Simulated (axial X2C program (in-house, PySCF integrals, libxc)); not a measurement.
**RaAl⁻: from the spin-free to the two-component result**

Calculated with an in-house all-electron X2C program for linear molecules (integrals from PySCF). Spin-free means the one-electron spin-free X2C Hamiltonian; two-component (2c) means X2C with spin–orbit coupling and atomic mean-field two-electron Coulomb and Gaunt terms, so the difference of the two also holds small scalar two-electron terms. Basis: Ra dyall-av3z [16s18p12d8f], Al dyall-av3z [9s9p3d2f] (cores contracted in-house); Gaussian nuclei, density fitting, unrestricted open shells. Masses: Ra 226.025 u, Al 26.982 u.

Spin-free state: M_S = 1, Λ = 0 (beyond evenly filled blocks: π+α, π-α); fragments Ra + Al-.

| level | Re (Å) | ωe (cm⁻¹) | De (eV) | μ (D) |
| --- | --- | --- | --- | --- |
| PBE0 | 3.324 | 156.2 | 1.121 | -6.07 |
| B3LYP | 3.403 | 138.2 | 0.831 | -6.61 |
| LDA | 3.269 | 164.1 | 1.341 | -6.49 |

Dipoles are positive if Al is the positive end and refer to the centre of mass.

Two-component determinant lowest at the distance of the search:

Ω = 1 (⟨Sz⟩ = 0.99, ⟨Lz⟩ = 0.01 at PBE0); fragments Ra + Al-.

```tsv
level	Re (Å)	ωe (cm⁻¹)	De (eV)	μ (D)
PBE0	3.315	157.4	1.139	-6.01
B3LYP	3.394	139.2	0.850	-6.52
LDA	3.260	165.3	1.366	-6.39
```

From the two tables, how do the constants change at the PBE0 level (2c against spin-free)?

At the PBE0 level Re decreases by 0.009 Å and ωe rises by 1.2 cm⁻¹; De is not compared, since the atomic limits differ or miss part of their spin–orbit lowering.

The state is one determinant whose occupation by symmetry is held fixed; it was picked as the lowest of a PBE0 search that is not exhaustive. Dissociation energies refer to the lowest single-determinant-based atoms at the same level and basis. Density functionals use the spin component along the axis (collinear). The 2c atoms are single determinants rather than J levels; their spin–orbit lowering is only partly caught, and De is too large by that part. This holds for PBE0, B3LYP, LDA. PBE0 can misorder states that lie within some tenths of an eV, so this need not be the ground state of the molecule. The nearest other spin-free determinant of the search, M_S = 1, Λ = 1, lies 0.38 eV up at the distance of the search. The functionals have no current-density term, which raises determinants with orbital currents, atoms included. With several unpaired electrons one determinant need not be a pure state. Open-shell Ω = 0 determinants with evenly filled partner blocks cannot be reached by this program, so the Ω shown need not be the lowest component. This is the Ω = 1 component of a π² triplet; the 0⁺ component is not one determinant and can lie lowest. The highest occupied level of some functionals is positive through self-interaction error; at Hartree–Fock it is bound. The determinant is spin-polarised beyond a pure state at some levels (its spin-free form has ⟨S²⟩ too high), which makes Re and μ there less reliable.

Time and hardware: 6 timed runs behind this (inputs of 2 atoms) took 4.7 to 26 s of wall time each (median 15 s), on one thread of Arm Neoverse N1. The hosts were shared with other jobs.
